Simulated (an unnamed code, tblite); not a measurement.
Removing and adding an electron: Ta(NSiMe3)(OH)3 (C3H12NO3SiTa). Total charge 0; singlet. Geometry: PBE0-D4/def2-SVP. The unnamed code, gas phase; energy differences of separate SCF runs; the oxidised species was run as a doublet alone; the reduced species was run as a doublet alone.

Cartesian coordinates in Å:
```
Ta 1.5074 0.6899 -1.9501
N 0.4487 0.2071 -0.6006
Si -0.5713 -0.2609 0.7312
C -0.7660 1.2010 1.8991
C 0.2271 -1.7017 1.6400
C -2.2549 -0.7778 0.0700
H -1.2065 2.0634 1.3742
H -1.4193 0.9512 2.7508
H 0.2103 1.5138 2.3021
H -0.3778 -2.0158 2.5060
H 0.3410 -2.5713 0.9736
H 1.2279 -1.4243 2.0070
H -2.7421 0.0563 -0.4595
H -2.1558 -1.6154 -0.6384
H -2.9244 -1.0986 0.8845
O 2.7515 1.9953 -1.3152
H 2.9091 2.4138 -0.4663
O 0.4265 1.4287 -3.3433
H -0.5143 1.5839 -3.4513
O 2.4370 -0.8564 -2.5825
H 2.4458 -1.7824 -2.3314
```

In the def2 sets Ta takes a core potential; there is no spin–orbit coupling. The xTB rows come from tblite.

```json
{"level": "GFN1-xTB", "−HOMO (eV)": "10.45", "vertical IE (eV)": "12.78", "−LUMO (eV)": "6.64", "vertical EA (eV)": "4.32", "HOMO–LUMO gap (eV)": "3.81", "IE − EA (eV)": "8.47", "remarks": "–"}
{"level": "GFN2-xTB", "−HOMO (eV)": "9.70", "vertical IE (eV)": "12.26", "−LUMO (eV)": "6.22", "vertical EA (eV)": "3.68", "HOMO–LUMO gap (eV)": "3.48", "IE − EA (eV)": "8.58", "remarks": "–"}
{"level": "PBE-D4/def2-TZVP", "−HOMO (eV)": "6.08", "vertical IE (eV)": "–", "−LUMO (eV)": "0.84", "vertical EA (eV)": "-0.78", "HOMO–LUMO gap (eV)": "5.24", "IE − EA (eV)": "–", "remarks": "HOMO above zero (-1 doublet)"}
{"level": "r2SCAN-D4/def2-TZVP", "−HOMO (eV)": "6.35", "vertical IE (eV)": "8.74", "−LUMO (eV)": "0.54", "vertical EA (eV)": "-1.06", "HOMO–LUMO gap (eV)": "5.80", "IE − EA (eV)": "9.81", "remarks": "HOMO above zero (-1 doublet)"}
{"level": "PBE0-D4/def2-TZVP", "−HOMO (eV)": "7.35", "vertical IE (eV)": "8.95", "−LUMO (eV)": "0.12", "vertical EA (eV)": "-1.02", "HOMO–LUMO gap (eV)": "7.24", "IE − EA (eV)": "9.97", "remarks": "HOMO above zero (-1 doublet)"}
```

Run but left out: PBE-D4/def2-TZVP (charge +1 doublet: an occupied level 0.04 eV above an empty one).   A HOMO above zero means that the electron is unbound at that level or that self-interaction error raises the level; the energy of removing that electron tells which. Raw xTB energy differences between charge states are shifted by several eV; the methods need an empirical correction for them. Sets without diffuse functions give affinities that are too small. A negative affinity means that the extra electron isn't bound; its size then hangs on the basis.

Wall-clock times with 21 atoms in the input: PBE-D4/def2-TZVP single point in the unnamed code (2 runs), 9.1 to 17 s each on 4 threads; r2SCAN-D4/def2-TZVP single point in the unnamed code (3 runs), 15 to 85 s each on 4 threads; PBE0-D4/def2-TZVP single point in the unnamed code (3 runs), 15 s to 3.8 min each on 4 threads. They ran on Arm Neoverse V1. Each time covers all that its run computed. The hosts were shared with other jobs. The unnamed code was a development build.
